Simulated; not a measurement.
Compare A (`[AlH2]/[CH]=[CH]/[SnH3]`) with its isomer B (`[CH3][Al]1[CH2][SnH2]1`).

Calculated with an electronic-structure code (gas phase, PBE0-D4/def2-TZVP geometries, no zero-point term in ΔE). CCSD(T)/CBS is the MP2 limit (def2-TZVPP, def2-QZVPP) plus CCSD(T) − MP2 in def2-TZVPP, frozen cores. DFT in def2-TZVPP. B3LYP here is the variant with VWN-RPA as its local correlation; programs differ in this. Elements past krypton have def2 core potentials. For Sn outer-core shells are correlated without core-valence functions, which leaves a few kJ/mol of doubt a bond.

A:

```xyz
11

Al   -2.0273   -0.8174   -1.5168
C    -0.8870   -0.3779   -0.0056
C     0.3234    0.1444   -0.2478
Sn    1.7315    0.6991    1.2670
H    -1.4238   -0.5158   -2.9544
H    -3.4773   -1.4402   -1.3396
H    -1.1836   -0.5354    1.0332
H     0.6311    0.3064   -1.2826
H     2.1353   -0.6721    2.2019
H     3.1452    1.3370    0.5514
H     1.0325    1.8719    2.2932
```

B:

```xyz
11

C    -1.577   -0.824   -1.649
Al   -0.307   -0.176   -0.328
C    -0.013    0.874    1.253
Sn    2.025    0.056    0.680
H    -1.278   -0.507   -2.653
H    -2.588   -0.458   -1.455
H    -1.598   -1.918   -1.653
H    -0.362    0.516    2.224
H    -0.082    1.963    1.220
H     3.115    1.344    0.391
H     2.665   -0.870    1.970
```

(1) Which is lower in electronic energy at CCSD(T)/CBS, and by how much? (Estimate.)

(2) Give E(B) − E(A) in kJ/mol with r2SCAN-D4, ωB97M-V, PBE0-D4, CCSD/def2-TZVPP, PBE-D4, B3LYP, HF/def2-TZVPP. (Best estimate.)

Largest T1 diagnostic: 0.013.

## Answers

(1) The program gave: B, by 80.1 kJ/mol.

(2) Computed: r2SCAN-D4 -95.0, ωB97M-V -75.3, PBE0-D4 -96.4, CCSD/def2-TZVPP -65.0, PBE-D4 -98.7, B3LYP -72.0, HF/def2-TZVPP -27.3. None reverses the order clearly.

The D4 term adds +3.4 kJ/mol with B3LYP and +1.8 kJ/mol with PBE0; it sums over pairs of atoms, weighted by their polarisabilities, and B3LYP, whose exchange is more repulsive, gets the larger term. In def2-TZVPP, CCSD(T) changes the Hartree–Fock value by −41.7 kJ/mol (the triples alone add −3.9 kJ/mol) and MP2 changes it by −55.7 kJ/mol.

Wall times of runs on species here (11 atoms): PBE-D4/def2-TZVPP single point (2 runs), 1.4 to 3 s each; B97M-V/def2-TZVPP single point, 4.2 s; r2SCAN-D4/def2-TZVPP single point (2 runs), 2.5 to 6 s each; MP2/def2-QZVPP single point (2 runs), 12 to 24 s each; PBE0-D4/def2-TZVP relaxation (2 runs), 15 to 37 s each; CCSD(T)/def2-TZVPP single point (2 runs), 38 s to 3.4 min each. They ran on 4 threads of Arm Neoverse V1 or Intel Xeon 6975P-C. The hosts were shared, so the times are rough. The program was a development build.
